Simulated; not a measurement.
Born–Oppenheimer molecular dynamics of BClFH$_{4}$N (8 atoms, charge 0, multiplicity 1). It starts at the highest image of a converged band, a first-order saddle point between two minima.

Theory: RKS PBE-D4/def2-SVP.

* ensemble: NVE (velocity Verlet)
* time step: 0.5 fs
* steps asked: 200
* starting velocities drawn for: 100 K
* seed: 2470

Frames 1 fs apart, positions in Å.

Velocities at 60 fs (Å/ps):

```
B -7.33 6.80 17.75
F 0.55 4.84 -6.62
H -1.36 -10.59 -2.34
Cl 2.73 -2.50 3.26
N -1.01 -1.12 -10.93
H 2.52 -34.33 -1.23
H -8.68 -34.31 -15.03
H -5.94 18.85 -9.79
```

```xyz
8
Properties=species:S:1:pos:R:3 time_fs=60 energy_less_start_eV=-0.525 T=777
B -0.105 -0.230 0.277
F -0.371 0.649 1.463
H 1.012 -0.367 -0.331
Cl -1.433 -0.039 -1.011
N -0.157 -2.102 0.597
H -0.977 -2.512 0.097
H 0.694 -2.573 0.251
H -0.293 -2.310 1.623
8
Properties=species:S:1:pos:R:3 time_fs=61 energy_less_start_eV=-0.510 T=758
B -0.113 -0.223 0.294
F -0.370 0.653 1.456
H 1.008 -0.373 -0.328
Cl -1.430 -0.042 -1.007
N -0.159 -2.103 0.587
H -0.973 -2.544 0.097
H 0.685 -2.606 0.237
H -0.298 -2.292 1.609
8
Properties=species:S:1:pos:R:3 time_fs=62 energy_less_start_eV=-0.510 T=758
B -0.120 -0.215 0.312
F -0.369 0.656 1.447
H 0.997 -0.370 -0.314
Cl -1.427 -0.044 -1.004
N -0.161 -2.104 0.577
H -0.965 -2.572 0.099
H 0.673 -2.634 0.227
H -0.300 -2.274 1.589
8
Properties=species:S:1:pos:R:3 time_fs=63 energy_less_start_eV=-0.522 T=773
B -0.126 -0.208 0.329
F -0.367 0.657 1.438
H 0.980 -0.357 -0.288
Cl -1.425 -0.047 -1.000
N -0.163 -2.105 0.567
H -0.956 -2.594 0.103
H 0.659 -2.655 0.221
H -0.299 -2.258 1.568
8
Properties=species:S:1:pos:R:3 time_fs=64 energy_less_start_eV=-0.539 T=794
B -0.132 -0.200 0.345
F -0.365 0.658 1.428
H 0.959 -0.334 -0.252
Cl -1.422 -0.049 -0.997
N -0.166 -2.106 0.557
H -0.948 -2.610 0.108
H 0.643 -2.668 0.220
H -0.296 -2.247 1.552
8
Properties=species:S:1:pos:R:3 time_fs=65 energy_less_start_eV=-0.550 T=808
B -0.138 -0.191 0.359
F -0.363 0.657 1.417
H 0.937 -0.303 -0.206
Cl -1.419 -0.052 -0.993
N -0.169 -2.107 0.547
H -0.944 -2.620 0.113
H 0.628 -2.674 0.223
H -0.292 -2.240 1.543
8
Properties=species:S:1:pos:R:3 time_fs=66 energy_less_start_eV=-0.542 T=798
B -0.144 -0.183 0.371
F -0.361 0.656 1.407
H 0.919 -0.265 -0.156
Cl -1.417 -0.054 -0.989
N -0.173 -2.107 0.538
H -0.946 -2.627 0.117
H 0.619 -2.674 0.229
H -0.287 -2.237 1.543
8
Properties=species:S:1:pos:R:3 time_fs=67 energy_less_start_eV=-0.514 T=762
B -0.150 -0.175 0.382
F -0.358 0.654 1.397
H 0.911 -0.223 -0.103
Cl -1.414 -0.057 -0.985
N -0.177 -2.107 0.529
H -0.955 -2.629 0.118
H 0.617 -2.670 0.236
H -0.280 -2.239 1.548
8
Properties=species:S:1:pos:R:3 time_fs=68 energy_less_start_eV=-0.478 T=716
B -0.156 -0.168 0.390
F -0.356 0.652 1.387
H 0.916 -0.177 -0.052
Cl -1.411 -0.059 -0.981
N -0.181 -2.107 0.521
H -0.971 -2.628 0.117
H 0.624 -2.664 0.241
H -0.272 -2.244 1.554
8
Properties=species:S:1:pos:R:3 time_fs=69 energy_less_start_eV=-0.446 T=675
B -0.163 -0.162 0.395
F -0.355 0.650 1.378
H 0.937 -0.131 -0.004
Cl -1.409 -0.062 -0.977
N -0.187 -2.107 0.514
H -0.991 -2.624 0.115
H 0.638 -2.655 0.245
H -0.263 -2.252 1.556
8
Properties=species:S:1:pos:R:3 time_fs=70 energy_less_start_eV=-0.411 T=630
B -0.169 -0.157 0.397
F -0.354 0.649 1.371
H 0.970 -0.086 0.038
Cl -1.407 -0.064 -0.972
N -0.192 -2.107 0.509
H -1.012 -2.614 0.112
H 0.657 -2.643 0.248
H -0.254 -2.260 1.552
8
Properties=species:S:1:pos:R:3 time_fs=71 energy_less_start_eV=-0.367 T=573
B -0.173 -0.153 0.395
F -0.353 0.648 1.366
H 1.011 -0.044 0.076
Cl -1.404 -0.067 -0.968
N -0.198 -2.107 0.506
H -1.030 -2.600 0.110
H 0.675 -2.626 0.248
H -0.245 -2.270 1.540
```

Of the whole run (100 fs, mean temperature of the second half 767 K): The conserved energy stayed within 0.24 meV per atom of its start (net change -0.11 meV per atom), so the integration is sound. The kinetic energy rose, since the run started high on the potential surface and went downhill. A run of 0.1 ps of so small a system gives no equilibrium averages. The orbitals stay closed-shell, which can raise the energy where a bond breaks towards radicals; this wasn't checked here.

The run took 6.8 min on 1 thread of Arm Neoverse V1 (shared host), peak memory 0.1 GiB.
